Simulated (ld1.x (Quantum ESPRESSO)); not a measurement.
dysprosium (Dy): ultrasoft pseudisation with LDA (PZ), scalar-relativistic reference atom.

```json
{
  "Element": "dysprosium",
  "Generator": "ld1.x (Quantum ESPRESSO) 7.5",
  "Type": "ultrasoft",
  "Functional": "LDA (PZ)",
  "Relativity": "scalar-relativistic",
  "Frozen core": "[Xe]",
  "Valence charge": "12",
  "Reference configuration": "4f10 5d0 6s1.5 6p0.5",
  "Partial waves": "6s (bound): rcut 2.55, rcutus 3.05 bohr; 6s channel at 1.25 Ry: rcut 2.55, rcutus 3.05 bohr; 6p (bound): rcut 2.60, rcutus 3.20 bohr; 6p channel at 3.6 Ry: rcut 2.60, rcutus 3.20 bohr; 5d (bound, empty): rcut 2.05, rcutus 2.80 bohr; 5d channel at 0.25 Ry: rcut 2.05, rcutus 2.80 bohr; 4f (bound): rcut 1.15, rcutus 1.45 bohr; 4f channel at 1.25 Ry: rcut 1.15, rcutus 1.45 bohr",
  "Local potential": "all-electron potential smoothed inside 1.35 bohr (lloc = -1)",
  "Core correction": "Bessel-smoothed model core inside 0.70 bohr",
  "Augmentation charge": "PSQ, radius 0.90 bohr"
}
```

All-electron outer shells of the reference configuration (LDA (PZ), scalar-relativistic, ld1.x):

```csv
shell,level (eV),outermost node (bohr),outermost maximum (bohr)
5s,-49.83,0.63,1.16
5p,-26.23,0.67,1.33
6s,-4.34,1.57,3.35
4f,-4.06,–,0.54
5d,-1.89,0.76,2.09
6p,-1.56,1.92,4.70
```

(1) Does this generation succeed?

## Answers

(1) No. ld1.x (Quantum ESPRESSO) 7.5 stopped with "compute_chi: n is too large": near the origin the numerical χ = (ε − T − V_loc)φ did not join its small-r series within 0.05 bohr.

Timing: the run behind this lasted 0.15 s of wall time on one thread (processor not recorded).
